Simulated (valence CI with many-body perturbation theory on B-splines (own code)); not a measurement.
The numbers below are computed, except where a source is named.
Sensitivity of CI+MBPT for Cm⁶⁵⁺

Method: configuration interaction combined with many-body perturbation theory (CI+MBPT): three valence electrons over a frozen Dirac-Fock core [Ar] 3d10, a basis of 6 s, 6 p, 5 d, 3 f, 1 g functions for each j, with the one-electron correlation potential Σ1, the two-electron term Σ2, the three-electron term Σ3, Breit, model QED; selected CI, second order for the rest, scaled by the run's own slope (own B-spline code, finite nucleus).

No measured spectrum was set against this ion. As an estimate, large intervals hold to a few tenths of a per cent, small ones and those within an open d or f shell to about a per cent.

The reference run has the lowest level (4s^2 4p1/2) J=1/2 and an ionisation energy of 4884.04 eV. Its largest variational space holds 2846 state functions.

Levels are named by their leading jj configuration (3d3/2^4 stands for four electrons in 3d with j = 3/2), which in mixed levels can hold well under half, so a name can repeat and another be missing. Letters in brackets count levels of one name in rising energy.

| Level | Reference (cm⁻¹) | Shift (cm⁻¹) |
| --- | --- | --- |
| (4s 4p1/2^2) J=1/2 | 1291160 | +169 |
| (4s^2 4p3/2) J=3/2 | 3218890 | -441 |
| (4s 4p1/2 4p3/2) J=3/2 [a] | 4341040 | -270 |
| (4s 4p1/2 4p3/2) J=5/2 | 4444890 | -272 |
| (4s 4p1/2 4p3/2) J=3/2 [b] | 4579850 | -267 |
| (4s 4p1/2 4p3/2) J=1/2 | 4600760 | -274 |
| (4s^2 4d3/2) J=3/2 | 5186670 | -133 |
| (4s^2 4d5/2) J=5/2 | 5813880 | -294 |
| (4p1/2^2 4p3/2) J=3/2 | 5862480 | -99 |
| (4s 4p1/2 4d3/2) J=3/2 [a] | 6209400 | +46 |
| (4s 4p1/2 4d3/2) J=5/2 | 6308160 | +45 |
| (4s 4p1/2 4d3/2) J=1/2 | 6460220 | +43 |

The ionisation energy moves by -0.23 eV.

(1) Which of these changes was made?
A. correlating orbitals by l 3 3 3 2 1 → 3 5 5 4 0
B. scale of Σ1 1 → 0.9
C. size limit of the variational space 10000 → 3000

Answers

(1) B. scale of Σ1 1 → 0.9.

Time and hardware: 4 timed runs behind this needed 20 to 24 s of wall time each, on one thread of Arm Neoverse V1. The hosts were shared with other jobs.
